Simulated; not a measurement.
Results of a calculation; reference values are marked as such.
All-electron atom: Mo V in [Ar] 3d10 4s2 4p4 4d2 5d2 (not the ground configuration).

Code: a radial shooting solver on a logarithmic mesh with Libxc functionals. Model: scalar-relativistic Kohn-Sham, exchange-only LDA, spin-polarised, spherical densities, point nucleus; open shells are filled with parallel spins first (spin-orbit coupling, left out, can overturn this in heavy ions).

Energy parts (eV):
part                   energy
total             -109731.956
kinetic            113193.763
electron-nucleus  -262198.812
Hartree             42355.735
exchange            -3082.642

Orbitals (lengths in bohr, moments of r in powers of bohr; <r^-3> diverges for s and p1/2; r(90%) holds 90 % of the orbital's charge):
orbital  occ.  eigenvalue (eV)  r(90%)      <r^4>  <r^-3>     <r^2>
1s up       1        -19865.92  0.0631  7.234e-06       -  0.001672
1s down     1        -19865.50  0.0631  7.234e-06       -  0.001672
2s up       1        -2866.782   0.238   0.001340       -   0.02791
2s down     1        -2866.020   0.238   0.001340       -   0.02791
2p up       3        -2572.319   0.218  0.0009588    2549   0.02195
2p down     3        -2571.556   0.218  0.0009585    2549   0.02194
3s up       1        -544.7795   0.635    0.06920       -    0.2113
3s down     1        -543.8793   0.634    0.06877       -    0.2109
3p up       3        -448.2877   0.651    0.07619   425.3    0.2161
3p down     3        -447.2956   0.650    0.07550   425.7    0.2154
3d up       5        -290.8072   0.664    0.08280   56.56    0.2069
3d down     5        -289.6537   0.661    0.08124   56.70    0.2056
4s up       1        -129.7118    1.53      2.370       -     1.272
4s down     1        -124.1152    1.53      2.358       -     1.266
4p up       3        -102.2045    1.68      3.390   71.59     1.503
4p down     1         -96.5100    1.68      3.399   72.33     1.501
4d up       2         -61.3214    2.08      7.911   7.034     2.220
4d down     0         -55.6914    2.09      8.065   6.994     2.239
4f up       0         -26.6584    3.45      57.09  0.3493     5.734
4f down     0         -21.3738    3.58      67.74  0.3372     6.111
5s up       0         -44.8535    3.30      51.79       -     6.088
5s down     0         -39.8512    3.30      51.82       -     6.062
5p up       0         -36.8274    3.70      80.94   16.02     7.602
5p down     0         -31.7568    3.74      84.50   16.39     7.690
5d up       2         -25.3074    4.62      197.4   1.629     11.85
5d down     0         -20.4746    4.96      257.0   1.498     13.27
6d up       0         -13.3879    8.05       1872  0.7018     37.06
6d down     0         -11.5524    9.07       3000  0.5415     47.03

The highest occupied level is 5d up at -25.307 eV. The configuration is held as typed, so some empty levels lie below it. Spin moment in Bohr magnetons: 6. The density falls to 0.001 e/bohr^3 at r = 4.67 bohr. Summed over all electrons, <r^2> = 40.66 bohr^2, which gives a Langevin (diamagnetic) susceptibility term of -32.2 x 10^-6 cm^3/mol.

Timing: the calculation behind this took 0.28 s on one thread (processor not recorded).
